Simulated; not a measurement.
The numbers below are computed, except where a source is named.
The gold ion Au11+, 68 electrons, occupied as [Kr] 4d10 4f14 5s1 5p6 5d1 (not the ground configuration).

Level of theory: scalar-relativistic Kohn-Sham, PBE, spin-polarised, spherical densities, finite nucleus; open shells are filled with parallel spins first (spin-orbit coupling, left out, can overturn this in heavy ions); Fermi nuclear charge, rms radius 5.4371 fm (a radial shooting solver on a logarithmic mesh with Libxc functionals).

Energy parts (eV):
part                       energy
total                  -516202.31
kinetic                 577340.05
electron-nucleus      -1270365.32
Hartree                 186479.38
exchange-correlation     -9656.42

Orbitals (lengths in bohr, moments of r in powers of bohr):
| orbital | occ. | eigenvalue (eV) | <r> | <1/r> |
|---|---|---|---|---|
| 1s up | 1 | -80947.71 | 0.01687 | 95.70 |
| 1s down | 1 | -80947.50 | 0.01687 | 95.70 |
| 2s up | 1 | -14452.87 | 0.07113 | 22.45 |
| 2s down | 1 | -14452.59 | 0.07113 | 22.45 |
| 2p up | 3 | -12526.73 | 0.06424 | 19.97 |
| 2p down | 3 | -12526.49 | 0.06424 | 19.97 |
| 3s up | 1 | -3565.802 | 0.1838 | 8.323 |
| 3s down | 1 | -3565.615 | 0.1838 | 8.323 |
| 3p up | 3 | -3006.766 | 0.1851 | 7.595 |
| 3p down | 3 | -3006.570 | 0.1851 | 7.595 |
| 3d up | 5 | -2408.880 | 0.1676 | 7.148 |
| 3d down | 5 | -2408.644 | 0.1676 | 7.148 |
| 4s up | 1 | -930.9630 | 0.4067 | 3.570 |
| 4s down | 1 | -930.5907 | 0.4067 | 3.570 |
| 4p up | 3 | -747.3689 | 0.4329 | 3.225 |
| 4p down | 3 | -746.9734 | 0.4328 | 3.226 |
| 4d up | 5 | -526.6364 | 0.4569 | 2.894 |
| 4d down | 5 | -526.1412 | 0.4565 | 2.896 |
| 4f up | 7 | -281.0304 | 0.4893 | 2.490 |
| 4f down | 7 | -280.3450 | 0.4877 | 2.496 |
| 5s up | 1 | -299.3996 | 0.8847 | 1.535 |
| 5s down | 0 | -296.9254 | 0.8837 | 1.538 |
| 5p up | 3 | -245.7024 | 0.9805 | 1.359 |
| 5p down | 3 | -243.1188 | 0.9809 | 1.359 |
| 5d up | 1 | -179.5669 | 1.146 | 1.138 |
| 5d down | 0 | -177.1268 | 1.150 | 1.134 |

The highest occupied level is 5d up at -179.57 eV. The configuration is held as typed, so some empty levels lie below it. Spin moment in Bohr magnetons: 2. The spin density at the nucleus is 1737 e/bohr^3 (1s 5, 2s 0, 3s 1, 4s 1, 5s 1729). The electron density at the nucleus is 2.3e+06 e/bohr^3 (large components only).

Timing: the calculation behind this took 0.22 s of wall time on one thread (processor not recorded).
